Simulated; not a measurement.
Values are calculated unless marked as measured or tabulated.
Neutral nobelium inside a hard spherical wall (all orbitals vanish at R), configuration held at [Rn] 5f14 7s2 and not refilled when levels cross. Code: a radial shooting solver on a logarithmic mesh with Libxc functionals. Model: scalar-relativistic Kohn-Sham, PBE, spin-unpolarised, spherical densities, finite nucleus; Fermi nuclear charge, rms radius 5.9 fm (estimated from 0.836 A^(1/3) + 0.57 fm). Eigenvalues in eV, with the zero of energy where the potential of the charges vanishes at infinity; a dash marks a level that is unbound or too diffuse for the functional's potential to be trusted. A positive occupied level is held by the wall or, in an anion where self-interaction has pushed it up, behind a barrier. The pressure on the wall is -dE/dV.

R (bohr)  E (hartree)  kinetic (hartree)    e(6s)    e(6p)   e(5f)   e(7s)  e(7p, empty)  e(6d, empty)  pressure (GPa)
free      -36541.6537          45156.286  -63.649  -25.642  -5.826  -4.115        -0.798             -               0
12        -36541.6536          45156.289  -63.631  -25.623  -5.807  -4.100        -0.657        -0.190         0.00310
7         -36541.6247          45156.492  -62.714  -24.724  -4.904  -3.185         1.683         1.021            1.36
6         -36541.5755          45156.757  -61.871  -23.912  -4.071  -2.073         3.957         2.111            5.10
4         -36540.9502          45159.607  -56.937  -19.342   0.978   7.844        21.316         9.203             131
2         -36519.4215          45244.967   -3.459   44.047  59.426  178.04        240.40        101.93           30700
1.5       -36458.4727          45460.703   101.60   181.17  148.16  491.59        601.69        279.61          257000

Run times: 7 timed runs behind this took 0.2 to 0.28 s of wall time each (median 0.25 s), on one thread (processor not recorded).
